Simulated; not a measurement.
Basis sets compared for Ti(OEt)2(NMe2)2 (C₈H₂₂N₂O₂Ti). The state is a singlet with charge 0. Geometry r2SCAN-D4/def2-SVP. The program on 4 threads of AMD EPYC 7B13 on a shared host; times are rough, and most runs start from earlier orbitals.

```xyz
35

Ti    0.230   -0.086   -0.149
O    -0.294    1.546    0.409
C    -0.805    2.338    1.442
C    -1.671    1.541    2.406
H     0.033    2.814    1.990
H    -1.396    3.164    0.995
H    -2.067    2.189    3.205
H    -2.523    1.085    1.874
H    -1.088    0.726    2.866
O     1.979   -0.163   -0.611
C     3.103    0.557   -1.028
C     2.720    1.778   -1.849
H     3.696    0.867   -0.143
H     3.756   -0.113   -1.624
H     3.612    2.342   -2.165
H     2.163    1.474   -2.751
H     2.073    2.446   -1.258
N    -0.896   -0.569   -1.595
C    -2.148    0.047   -1.957
C    -0.478   -1.626   -2.486
H    -2.120    0.462   -2.987
H    -2.383    0.872   -1.267
H    -2.989   -0.678   -1.926
H     0.501   -2.028   -2.179
H    -1.201   -2.468   -2.494
H    -0.381   -1.270   -3.534
N    -0.077   -1.373    1.218
C     0.922   -1.536    2.247
C    -1.231   -2.218    1.398
H     0.532   -1.279    3.256
H     1.795   -0.891    2.049
H     1.293   -2.582    2.301
H    -1.942   -2.078    0.570
H    -0.953   -3.293    1.432
H    -1.764   -1.996    2.348
```

Binding counts from free atoms (Ti triplet, O triplet, C triplet, H doublet, N quartet) in the same basis, without a counterpoise term.

```
           level  functions  energy (Eh)  HOMO (eV)  LUMO (eV)  binding per atom (eV)  wall time
 PBE-D4/def2-SVP        309   -1426.2196      -4.47      -1.43                   4.27      6.5 s
PBE0-D4/def2-SVP        309   -1426.2833      -5.75      -0.53                   4.16       13 s
```

Problem. Estimate the rows for PBE-D4/def2-TZVP (with forces), PBE0-D4/def2-TZVP.

Solution. 
```
                         level  functions  energy (Eh)  HOMO (eV)  LUMO (eV)  binding per atom (eV)  wall time
PBE-D4/def2-TZVP (with forces)        549   -1426.9695      -4.62      -1.56                      –       16 s
             PBE0-D4/def2-TZVP        549   -1427.0218      -5.85      -0.58                   4.11       31 s
```
